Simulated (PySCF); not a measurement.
Two species compared at the same levels of theory.

First species: C3H11FSi2.
InChI=1S/C3H11FSi2/c1-2(4)3(5)6/h2-3H,1,5-6H3/t2-/m0/s1

Second species: C₆H₃N.
SMILES: `C#CCC#CC#N`

Levels: B3LYP/def2-SVPD for dipole moment, HOMO energy, LUMO energy, HOMO–LUMO gap, static isotropic polarisability and electronic spatial extent ⟨r²⟩ about the centre of nuclear charge; TDDFT B3LYP/def2-SVPD for lowest singlet excitation; PBE0-D3(BJ)/def2-SVP for rotational constant A and rotational constant C. Geometries: PBE0-D3(BJ)/def2-SVP. Each structure is a single optimised conformer of the isolated species, non-relativistic unless stated; the electronic structure was computed with PySCF and density fitting.

Dipoles, sizes and rotational constants follow the conformer. The torsions of the flexible species, by atom-mapped SMILES:
- `[CH3:1][C@H:2]([F:3])[CH:4]([SiH3:5])[SiH3:6]`: C1–C2–C4–Si5 77°

Q: Which of the two has the higher rotational constant C, and by how much?

A: The first: 1.236 GHz against 0.936 GHz, a difference of 0.300 GHz.

Q: Which has the higher HOMO–LUMO gap?

A: The first: 8.48 eV against 6.43 eV, a difference of 2.05 eV.

Q: Which of the two has the higher static isotropic polarisability, and by how much?

A: The first: 93.4 au against 77.3 au, a difference of 16.1 au.

Q: Which has the higher dipole moment?

A: The second: 4.85 D against 1.48 D, a difference of 3.37 D.

Q: Which has the higher ⟨r²⟩?

A: The second: 1115 bohr² against 1056 bohr², a difference of 59 bohr².

Q: Which of the two has the higher S1 energy, and by how much?

A: The first: 7.58 eV against 5.04 eV, a difference of 2.54 eV.

Q: Which of the two has the higher rotational constant A, and by how much?

A: The second: 11.664 GHz against 2.387 GHz, a difference of 9.277 GHz.

Q: Which of the two has the higher HOMO energy, and by how much?

A: The second: -8.11 eV against -8.49 eV, a difference of 0.38 eV.

On the first: The polarisability is 13.84 Å³ as a volume (1 au = 0.148185 Å³), or 1.42 au for each of the 66 electrons. A dipole of 1.48 D is allowed in C1, and pure rotational transitions are dipole-allowed.

On the second: In wavenumbers S1 is 40700 cm⁻¹ (1 eV = 8065.54 cm⁻¹). No computed singlet falls in the visible range (750 to 380 nm, 1.65 to 3.26 eV); S1 lies 1.78 eV above its blue end.

Wall time of the runs with 10 to 17 atoms in the input: PBE0-D3(BJ)/def2-SVP geometry optimisation (2 runs), 26 s to 2.6 min each; TDDFT B3LYP/def2-SVPD (2 runs), 24 s to 4.9 min each. They ran on one thread (processor not recorded). This isn't a like-for-like benchmark.
